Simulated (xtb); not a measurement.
xtb input (GFN2-xTB):

```bash
xtb mol.xyz --gfn 2 --ohess tight --chrg 0 --uhf 0
```
mol.xyz:
```
9

O     -1.15453243     1.44803463    -0.72496221
B     -0.89852241     0.34818489    -0.07326465
O     -1.93223501    -0.37545885     0.55391176
C      0.61414523    -0.14627955     0.05120281
F      0.68062398    -1.31454345     0.78260139
F      1.42416663     0.74188986     0.67585388
F      1.12425165    -0.43851925    -1.18326353
H     -2.09527305     1.66739292    -0.77343270
H     -1.60743762    -1.20416038     1.01435633
```

Output:

```
           -------------------------------------------------
          |                Calculation Setup                |
           -------------------------------------------------

           -------------------------------------------------
          |                 G F N 2 - x T B                 |
           -------------------------------------------------

        Reference                      10.1021/acs.jctc.8b01176
      * Hamiltonian:
        H0-scaling (s, p, d)           1.850000    2.230000    2.230000
        zeta-weighting                 0.500000
      * Dispersion:
        s8                             2.700000
        a1                             0.520000
        a2                             5.000000
        s9                             5.000000
      * Repulsion:
        kExp                           1.500000    1.000000
        rExp                           1.000000
      * Coulomb:
        alpha                          2.000000
        third order                    shell-resolved
        anisotropic                    true
        a3                             3.000000
        a5                             4.000000
        cn-shift                       1.200000
        cn-exp                         4.000000
        max-rad                        5.000000

          ...................................................
          :                      SETUP                      :
          :.................................................:
          :  # basis functions                  30          :
          :  # atomic orbitals                  30          :
          :  # shells                           16          :
          :  # electrons                        42          :
          :  max. iterations                   250          :
          :  Hamiltonian                  GFN2-xTB          :
          :  restarted?                      false          :
          :  GBSA solvation                  false          :
          :  PC potential                    false          :
          :  electronic temp.          300.0000000     K    :
          :  accuracy                    1.0000000          :
          :  -> integral cutoff          0.2500000E+02      :
          :  -> integral neglect         0.1000000E-07      :
          :  -> SCF convergence          0.1000000E-05 Eh   :
          :  -> wf. convergence          0.1000000E-03 e    :
          :  Broyden damping             0.4000000          :
          :  net charge                          0          :
          :  unpaired electrons                  0          :
          ...................................................

 iter      E             dE          RMSdq      gap      omega  full diag
   1    -26.8059062 -0.268059E+02  0.769E+00    6.74       0.0  T
   2    -26.8900539 -0.841477E-01  0.443E+00    5.79       1.0  T
   3    -26.8911351 -0.108120E-02  0.166E+00    6.66       1.0  T
   4    -26.8979053 -0.677028E-02  0.495E-01    6.40       1.0  T
   5    -26.8997788 -0.187341E-02  0.252E-01    6.54       1.0  T
   6    -26.8992469  0.531807E-03  0.213E-01    6.61       1.0  T
[...]
     1   8 O        2   5 B                                       1.3266111
     2   5 B        3   8 O                                       1.3389042
     4   6 C        5   9 F                                       1.3628876 (max)
     4   6 C        6   9 F                                       1.3457350
Molecule has the following symmetry elements: (sigma)
It seems to be the Cs point group
     4   6 C        7   9 F                                       1.3457791
     1   8 O        8   1 H                                       0.9595967
     3   8 O        9   1 H                                       0.9582428 (min)

 * 3 distinct bonds (by element types)

   Z      Z             #   av. dist./Å        max./Å        min./Å
   1 H    8 O           2     0.9589197     0.9595967     0.9582428
   5 B    8 O           2     1.3327576     1.3389042     1.3266111
   6 C    9 F           3     1.3514672     1.3628876     1.3457350

           -------------------------------------------------
          |               Frequency Printout                |
           -------------------------------------------------
 projected vibrational frequencies (cm⁻¹)
eigval :       -0.00    -0.00     0.00     0.00     0.00     0.00
eigval :       32.21   155.88   167.65   300.70   361.00   440.83
eigval :      491.85   517.79   581.94   595.88   648.23   676.66
eigval :      936.61   955.79  1012.28  1045.04  1103.50  1264.18
eigval :     1407.22  3584.77  3604.05
 reduced masses (amu)
   1: 15.59   2: 15.37   3: 16.81   4: 16.88   5: 17.75   6: 16.67   7: 16.14   8: 16.31
   9: 16.97  10: 15.20  11: 16.65  12: 17.38  13: 17.62  14: 12.73  15:  8.05  16:  5.04
  17:  5.13  18: 16.77  19:  5.03  20:  5.68  21: 13.36  22: 13.89  23: 13.29  24: 11.73
  25: 11.71  26:  1.87  27:  1.88
 IR intensities (km·mol⁻¹)
   1:  0.96   2:  2.34   3:  0.07   4:  0.61   5:  1.01   6:  1.29   7:  0.87   8:  2.86
   9:  1.01  10: 11.88  11:  5.04  12:  8.06  13:  4.17  14: 64.22  15: 29.24  16: 48.83
  17:326.50  18: 11.63  19: 94.17  20:272.97  21:147.27  22:296.52  23:330.56  24:133.80
  25:460.59  26: 39.20  27: 59.02
 Raman intensities (Ä⁴*amu⁻¹)
   1:  0.00   2:  0.00   3:  0.00   4:  0.00   5:  0.00   6:  0.00   7:  0.00   8:  0.00
   9:  0.00  10:  0.00  11:  0.00  12:  0.00  13:  0.00  14:  0.00  15:  0.00  16:  0.00
  17:  0.00  18:  0.00  19:  0.00  20:  0.00  21:  0.00  22:  0.00  23:  0.00  24:  0.00
  25:  0.00  26:  0.00  27:  0.00
 output can be read by thermo (or use thermo option).
 writing <g98.out> molden fake output.
 recommended (thermochemical) frequency scaling factor: 1.0
           -------------------------------------------------
          |             Thermodynamic Functions             |
           -------------------------------------------------

cs  symmetry found (for desy threshold:  0.10E+00) used in thermo

          ...................................................
          :                      SETUP                      :
          :.................................................:
          :  # frequencies                          21      :
          :  # imaginary freq.                       0      :
          :  linear?                             false      :
          :  only rotor calc.                    false      :
          :  symmetry                               cs      :
          :  rotational number                       1      :
          :  scaling factor                  1.0000000      :
          :  rotor cutoff                   50.0000000 cm⁻¹ :
          :  imag. cutoff                  -20.0000000 cm⁻¹ :
          :.................................................:

    mode    ω/cm⁻¹     T·S(HO)/kcal·mol⁻¹    T·S(FR)/kcal·mol⁻¹   T·S(vib)
   ------------------------------------------------------------------------
       1     32.21    -1.69598 ( 14.69%)    -1.18609 ( 85.31%)    -1.26102
       2    155.88    -0.77496 ( 98.95%)    -0.71956 (  1.05%)    -0.77438
       3    167.65    -0.73395 ( 99.21%)    -0.69801 (  0.79%)    -0.73367
   ------------------------------------------------------------------------

   temp. (K)  partition function   enthalpy   heat capacity  entropy
                                   cal/mol     cal/K/mol   cal/K/mol   J/K/mol
 298.15  VIB   65.5                 2756.356     18.024     16.095
         ROT  0.228E+06              888.752      2.981     27.500
         INT  0.149E+08             3645.108     21.005     43.594
Note: The following floating-point exceptions are signalling: IEEE_DENORMAL
normal termination of xtb
         TR   0.118E+28             1481.254      4.968     40.086
         TOT                        5126.3624    25.9727    83.6805   350.1190

       T/K    H(0)-H(T)+PV         H(T)/Eh          T*S/Eh         G(T)/Eh
   ------------------------------------------------------------------------
    298.15    0.816938E-02    0.534686E-01    0.397593E-01    0.137093E-01
   ------------------------------------------------------------------------

         :::::::::::::::::::::::::::::::::::::::::::::::::::::
         ::                  THERMODYNAMIC                  ::
         :::::::::::::::::::::::::::::::::::::::::::::::::::::
         :: total free energy         -26.800435997947 Eh   ::
         ::.................................................::
         :: total energy              -26.814145324562 Eh   ::
         :: zero point energy           0.045299230798 Eh   ::
         :: G(RRHO) w/o ZPVE           -0.031589904183 Eh   ::
         :: G(RRHO) contrib.            0.013709326615 Eh   ::
         :::::::::::::::::::::::::::::::::::::::::::::::::::::

optimized geometry written to: xtbopt.xyz

           -------------------------------------------------
          | TOTAL ENERGY              -26.814145324562 Eh   |
          | TOTAL ENTHALPY            -26.760676715351 Eh   |
          | TOTAL FREE ENERGY         -26.800435997947 Eh   |
          | GRADIENT NORM               0.000282199729 Eh/α |
          | HOMO-LUMO GAP               6.625390037681 eV   |
           -------------------------------------------------

------------------------------------------------------------------------
------------------------------------------------------------------------
 total:
 SCF:
 ANC optimizer:
 analytical hessian:
```
